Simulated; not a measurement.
Species: Cd. Configuration: [Kr] 4d10 5s2 (the NIST ground configuration).

Method: non-relativistic Kohn-Sham, PBE, spin-polarised, spherical densities, point nucleus; relativity is left out, which matters for an element this heavy; computed with a radial shooting solver on a logarithmic mesh with Libxc functionals.

Energy parts (eV):
total: -148766.052
kinetic: 148704.545
electron-nucleus: -354155.942
Hartree: 60787.009
exchange-correlation: -4101.664

Orbitals (lengths in bohr, moments of r in powers of bohr; r(max) is where P^2 peaks):
orbital  occ.  eigenvalue (eV)      <r^4>   <1/r>     <r^2>   r(max)
1s          2        -25648.93  4.577e-06   47.48  0.001345  0.02099
2s          2        -3726.768  0.0008349   10.82   0.02216   0.1165
2p          6        -3474.238  0.0005498   10.82   0.01673  0.09128
3s          2        -691.6611    0.03773   3.867    0.1574   0.3360
3p          6        -589.0851    0.03722   3.785    0.1526   0.3225
3d         10        -399.2831    0.03285   3.637    0.1330   0.2662
4s          2         -97.9953      1.325   1.506    0.9379   0.8219
4p          6         -65.1727      1.867   1.391     1.087   0.8569
4d         10         -12.6396      8.202   1.063     1.978   0.9751
5s          2          -5.2787      196.7  0.4215     10.67    2.444

The highest occupied level is 5s at -5.279 eV. Virial ratio -V/T = 2.00041. The density falls to 0.001 e/bohr^3 at r = 4.47 bohr. The electron density at the nucleus is 7.768e+04 e/bohr^3.

Run time: the calculation behind this took 0.2 s (wall time) on one thread (processor not recorded).
